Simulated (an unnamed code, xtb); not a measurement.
One start relaxed at several levels (xtb for GFN2-xTB, else the unnamed code in def2-TZVP; the unnamed code runs restricted): GeH3(tBu), start shape: square pyramidal with the centre at the apex.

```xyz
17

Ge    -1.3170     0.9060     1.0902
C      0.1471     0.0376     0.0298
C      1.4974     0.5112     0.5565
C      0.0031     0.4263    -1.4376
C      0.0414    -1.4767     0.1735
H     -1.4411    -0.5096     1.5713
H     -2.8042     0.7249     1.0092
H     -1.5848     1.4912    -0.2657
H      2.3120     0.0405     0.0060
H      1.5924     1.5910     0.4507
H      1.6085     0.2597     1.6116
H      0.0590     1.5080    -1.5558
H     -0.9545     0.0878    -1.8315
H      0.7961    -0.0233    -2.0348
H     -0.9312    -1.8279    -0.1714
H      0.1643    -1.7714     1.2142
H      0.8115    -1.9750    -0.4159
```
Charge 0, spin multiplicity 1.

Bonds are judged by distance (1.2 times the sum of covalent radii, 1.32 for bridging hydrogen, 1.5 where pieces are held stiffly; atoms across a flat four-ring of two O, N, S or halogen bridges, and doubly bridged s-block atoms, are not joined).

| level | first stationary point | lowering from it (kcal/mol) | final structure | point group | C–C bonds (Å) | C–Ge bonds (Å) | C–H bonds (Å) | lowest mode (cm⁻¹) | rough cost (core-s, shared machine) |
|---|---|---|---|---|---|---|---|---|---|
| GFN2-xTB | minimum of the loosely bound pieces | 0.0 | complex of C4H10Ge + H2 (closest contact H···H 2.6 Å), C[C](C)(C)[GeH].[H][H] | C1 | 1.528 to 1.529 | 2.066 | 1.089 to 1.092 | 42 | - |
| PBE | minimum | 0.0 | same bonds, tetrahedral | C3v | 1.535 | 2.001 | 1.101 to 1.105 | 117 | 900 |
| PBE0 | minimum | 0.0 | same bonds, tetrahedral | C3v | ___ | ___ | ___ | ___ | 2000 |

**Question.** Estimate the withheld PBE0 entries.

**Answer.** 
- PBE0, C–C bonds (Å): 1.525
- PBE0, C–Ge bonds (Å): 1.982
- PBE0, C–H bonds (Å): 1.094 to 1.097
- PBE0, lowest mode (cm⁻¹): 123

The multiplicity was held at 1; other spin states were not compared, and one may lie lower.
GFN2-xTB: Another start of this set ends 23.7 kcal/mol lower at this level (C[C](C)(C)[GeH3]; C3v).
GFN2-xTB: Distances between the pieces and their soft modes are only loosely converged.
